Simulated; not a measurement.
One composition, many first guesses: CBr3. Multiplicity 2 throughout.

Calculation: PBE0-D3(BJ)/def2-TZVP, unrestricted.

|  | start | first stationary point | final structure | point group | ΔE (kcal/mol) |
|---|---|---|---|---|---|
| A | trigonal planar | first-order saddle (D3h; trigonal planar; against the end: another conformation or arrangement) | same bonds, pyramidal, angles summing to 353° | C3v | 0.0 |
| B | T-shaped | minimum | same bonds, pyramidal, angles summing to 353° | C3v | 0.0 |
| C | pyramidal, angles summing to 284° | minimum | same bonds, pyramidal, angles summing to 353° | C3v | 0.0 |

A symmetric start tends to keep its symmetry and may stop on a saddle point; such points were followed down their imaginary modes. ΔE is the electronic energy of the final structure above the lowest one found. Bonds are judged by distance (1.2 times the sum of covalent radii, 1.32 for bridging hydrogen, 1.5 where pieces are held stiffly; atoms across a flat four-ring of two O, N, S or halogen bridges, and doubly bridged s-block atoms, are not joined). A few starts can't show that the lowest structure is among them.
B: The run left the plane of its flat start without a push: numerical noise or an electronic solution of lower symmetry broke it.
